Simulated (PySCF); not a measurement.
**Finite-field polarisability of F²⁺ (fluorine, charge +2)**

[He] 2s2 2p3, high-spin 4S determinant. Calculation: PySCF 2.14, in aug-cc-pV5Z; the non-relativistic Hamiltonian (point nucleus). Frozen: 1s2. Energy changes in a uniform field (μhartree):

```csv
axis,F (au),HF,MP2,CCSD,CCSD(T)
x,0.013,-107.657,-103.080,-103.203,-103.192
x,0.026,-430.622,-412.335,-412.824,-412.780
```

(1) Derive α along x at CCSD(T) from the two fields.

(2) And the mean polarisability at each level?

Answers

(1) With ΔE = −αF²/2 − γF⁴/24, α = −(16 ΔE(F) − ΔE(2F))/(6F²) = 1.221 bohr³.

(2) HF 1.274, MP2 1.220, CCSD 1.221, CCSD(T) 1.221 bohr³.

Run time: the PySCF run behind this took 2.4 min (wall time) on 2 threads of Intel Xeon 6975P-C. The host was shared with other jobs. Work shared with other runs, such as the integrals, isn't counted.
